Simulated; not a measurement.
Gas-phase electronic energies from the program, PBE0-D4/def2-TZVP geometries. CBS: MP2 limit from def2 TZ/QZ plus the TZ coupled-cluster correction, frozen cores. DFT in def2-TZVPP. B3LYP here is the variant with VWN-RPA as its local correlation; programs differ in this. One conformer a species, not always the lowest.

Reaction (cleavage of the Si–B bond): `CB(O)[SiH2]O` + `[SiH3]CS` → `O[SiH2]SC[SiH3]` + `CBO`

| level | ΔE (kJ/mol) | difference from CCSD(T)/CBS |
| --- | --- | --- |
| PBE-D4 | -74.5 | 8.9 |
| r2SCAN-D4 | -81.8 | 1.6 |
| PBE0-D4 | -78.6 | 4.8 |
| B3LYP-D4 | -81.0 | 2.4 |
| ωB97X-V | -78.9 | 4.5 |
| ωB97M-V | -83.6 | -0.2 |
| B2PLYP | -81.3 | 2.1 |
| PBE | -71.2 | 12.2 |
| r2SCAN | -80.9 | 2.5 |
| PBE0 | -75.7 | 7.7 |
| B3LYP | -75.6 | 7.8 |
| HF/def2-TZVPP | -86.6 | -3.2 |
| MP2/def2-TZVPP | -89.9 | -6.5 |
| SCS-MP2/def2-TZVPP | -86.6 | -3.2 |
| CCSD/def2-TZVPP | -79.4 | 4.0 |
| CCSD(T)/def2-TZVPP | -80.0 | 3.4 |
| HF/def2-QZVPP | -87.2 | -3.8 |
| MP2/def2-QZVPP | -92.0 | -8.6 |
| SCS-MP2/def2-QZVPP | -88.7 | -5.3 |
| HF/CBS(def2) | -87.3 | -3.9 |
| MP2/CBS(def2) | -93.3 | -9.9 |
| CCSD/CBS(def2) | -82.9 | 0.5 |
| CCSD(T)/CBS | -83.4 | 0 |

Largest T1 diagnostic among the species: 0.013.

The D4 term adds −5.4 kJ/mol with B3LYP and −3.0 kJ/mol with PBE0; it sums over pairs of atoms, weighted by their polarisabilities, and B3LYP, whose exchange is more repulsive, gets the larger term. From PBE to PBE0 (25 % exact exchange), in def2-TZVPP and without D4, ΔE moves by −4.4 kJ/mol.

CCSD(T)/CBS has its own doubt, a few kJ/mol and more with outer-core shells, so smaller differences from it don't rank the levels.

Wall times of runs on species here (8 to 13 atoms): PBE-D4/def2-TZVPP single point (4 runs), 1.3 to 4.2 s each; r2SCAN-D4/def2-TZVPP single point (4 runs), 2 to 8.5 s each; MP2/def2-QZVPP single point (4 runs), 9 to 57 s each; CCSD(T)/def2-TZVPP single point (4 runs), 17 s to 6.6 min each. They ran on 2 to 4 threads of Arm Neoverse V1 (where recorded). Some hosts were shared, so the times are rough. The program was a development build.
